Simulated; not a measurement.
Results of a calculation; reference values are marked as such.
Species: Ru3+. Configuration: [Ar] 3d10 4s1.75 4p6 4d5.25 (fractional occupations, a model configuration). Code: a radial shooting solver on a logarithmic mesh with Libxc functionals. Model: scalar-relativistic Kohn-Sham, PBE, spin-unpolarised, spherical densities, finite nucleus; Fermi nuclear charge, rms radius 4.4809 fm.

Radial electron density D(r) = 4 pi r^2 rho(r):

| r (bohr) | D(r) (e/bohr) |
|---|---|
| 0.003113 | 6.995 |
| 0.004152 | 11.01 |
| 0.005494 | 16.63 |
| 0.007327 | 24.42 |
| 0.009773 | 34.01 |
| 0.01303 | 44.17 |
| 0.01725 | 52.30 |
| 0.023 | 55.92 |
| 0.03068 | 53.49 |
| 0.04059 | 48.65 |
| 0.05414 | 48.91 |
| 0.07221 | 58.83 |
| 0.09631 | 69.22 |
| 0.1274 | 64.95 |
| 0.17 | 49.41 |
| 0.2267 | 45.87 |
| 0.2999 | 53.97 |
| 0.4001 | 46.46 |
| 0.5336 | 24.00 |
| 0.7117 | 13.41 |
| 0.9416 | 13.93 |
| 1.256 | 10.74 |
| 1.675 | 4.813 |
| 2.216 | 1.411 |
| 2.956 | 0.2520 |
| 3.943 | 0.02255 |
| 5.259 | 0.0006970 |

D(r) has 4 maxima, at r = 0.0236, 0.104, 0.317, 0.942 bohr, and minima at 0.0469, 0.206, 0.753 bohr, inside which lie 2.02, 11.11, 29.14 electrons.

Run time: the run behind this needed 0.09 s of wall time on one thread of Arm Neoverse V2. The host was shared with other jobs, which can slow a run.
